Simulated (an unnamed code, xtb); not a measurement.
## C2H3AlSn: which of two isomers lies lower

Structure I is `[CH]1=[CH][Sn][AlH]1`, a singlet and structure II is `C=[C]1[AlH][Sn]1`, a singlet. Both are isolated molecules in the gas phase, relaxed with B3LYP-D3(BJ)/def2-SVP.

Energies in hartree; the thermal terms are from B3LYP-D3(BJ)/def2-SVP harmonic frequencies (ideal gas, rigid rotor, one conformer each, 400 K, 1 atm) and include the zero-point energy:

```
                              I           II
E, CCSD(T)/def2-SVP  −533.016735  −533.005998
    E, MP2/def2-SVP  −532.958637  −532.950033
  E, MP2/def2-TZVPP  −533.422273  −533.418144
  zero-point energy     0.036665     0.036106
       H(400 K) − E     0.046648     0.046610
       G(400 K) − E    −0.006808    −0.007974
```

Correct the CCSD(T) difference for the basis set by the MP2 change, then work out ΔE, ΔE₀, ΔH and ΔG for I → II in kcal/mol (1 Eh = 627.51 kcal/mol) and the equilibrium ratio [II]/[I].

1. Differences II − I: CCSD(T) +0.010737, MP2 in the small set +0.008604, MP2 in the large set +0.004129 Eh.
2. ΔE = +0.010737 + (+0.004129 − (+0.008604)) = +0.006262 Eh = +3.93 kcal/mol.
3. ΔE₀ = ΔE + ΔZPE = +0.006262 + (−0.000559) Eh = +3.58 kcal/mol.
4. ΔH = ΔE + (−0.000038) Eh = +3.91 kcal/mol.
5. ΔG = ΔE + (−0.001166) Eh = +3.20 kcal/mol, so ΔS = (ΔH − ΔG)/T = +7.4 J/(mol K).
6. kT = 1.2667 mEh, so K = [II]/[I] = exp(−ΔG/kT) = exp(−4.02) ≈ 0.018.

Structure I is favoured at this temperature. An error of 1 kcal/mol in ΔG would change K by a factor of 3.5. Mirror images and further conformers aren't counted.

As drawn, both hold the same kinds of bond in the same numbers. Structure I has a 4-membered ring, II a 3-membered ring.

Other levels gave ΔE = +7.4 (B3LYP-D3(BJ)/def2-SVP); +19.6 (HF/def2-SVP); +5.4 (MP2/def2-SVP); +6.7 (CCSD(T)/def2-SVP) kcal/mol. The correlated steps freeze 11 core orbitals; the filled d shell of Sn is correlated, in a basis made for valence electrons. Atoms past krypton carry core potentials in the def2 sets, without spin–orbit terms. Programs: unnamed code.

The unnamed code was a development build.
